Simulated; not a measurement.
The thorium ion Th4+, 86 electrons, occupied as [Rn].

All-electron calculation, scalar-relativistic Kohn-Sham, TASK exchange with Perdew-Wang LDA correlation, spin-polarised, spherical densities, finite nucleus; meta-GGA in the generalised Kohn-Sham scheme; Fermi nuclear charge, rms radius 5.7848 fm. Program: a radial shooting solver on a logarithmic mesh with Libxc functionals.

Energy parts (eV):
part                       energy
total                  -719252.47
kinetic                 837478.10
electron-nucleus      -1810259.51
Hartree                 265758.12
exchange-correlation    -12229.18

Orbitals (lengths in bohr, moments of r in powers of bohr; r(90%) holds 90 % of the orbital's charge):
| orbital | occ. | eigenvalue (eV) | <r> | <1/r> | <r^4> | r(90%) |
|---|---|---|---|---|---|---|
| 1s | 2 | -110082.3 | 0.01411 | 117.9 | 2.206e-07 | 0.0261 |
| 2s | 2 | -20486.65 | 0.05926 | 27.79 | 0.00003056 | 0.0925 |
| 2p | 6 | -17161.42 | 0.05489 | 23.48 | 0.00002722 | 0.0898 |
| 3s | 2 | -5177.119 | 0.1528 | 10.27 | 0.001081 | 0.225 |
| 3p | 6 | -4245.933 | 0.1566 | 9.047 | 0.001269 | 0.234 |
| 3d | 10 | -3405.199 | 0.1423 | 8.409 | 0.0009790 | 0.220 |
| 4s | 2 | -1336.176 | 0.3321 | 4.471 | 0.02221 | 0.475 |
| 4p | 6 | -1030.294 | 0.3567 | 3.956 | 0.03054 | 0.515 |
| 4d | 10 | -710.8622 | 0.3708 | 3.572 | 0.03882 | 0.549 |
| 4f | 14 | -368.1791 | 0.3703 | 3.221 | 0.04705 | 0.576 |
| 5s | 2 | -323.7813 | 0.6992 | 1.995 | 0.4215 | 0.989 |
| 5p | 6 | -229.5840 | 0.7861 | 1.727 | 0.6933 | 1.12 |
| 5d | 10 | -126.8582 | 0.9288 | 1.426 | 1.472 | 1.36 |
| 6s | 2 | -80.7070 | 1.526 | 0.8669 | 9.538 | 2.16 |
| 6p | 6 | -56.0465 | 1.798 | 0.7215 | 18.43 | 2.55 |

The highest occupied level is 6p at -56.046 eV. For comparison, the ionisation energy in NIST's Atomic Spectra Database is 58 eV (theoretical). In exact Kohn-Sham theory the highest level is minus the ionisation energy, but local and semilocal functionals leave it too shallow, through self-interaction and a potential that decays too fast; potentials with the right tail come closer. Summed over all electrons, <r^2> = 47.34 bohr^2, which gives a Langevin (diamagnetic) susceptibility term of -37.5 x 10^-6 cm^3/mol. The electron density at the nucleus is 5.759e+06 e/bohr^3 (large components only).

Beside tabulated values, note that scalar-relativistic runs lack spin-orbit coupling.

Empty levels of this run are not shown, since the potential may be unsettled where no density lies.

The calculation behind this took 0.3 s of wall time on one thread (processor not recorded).
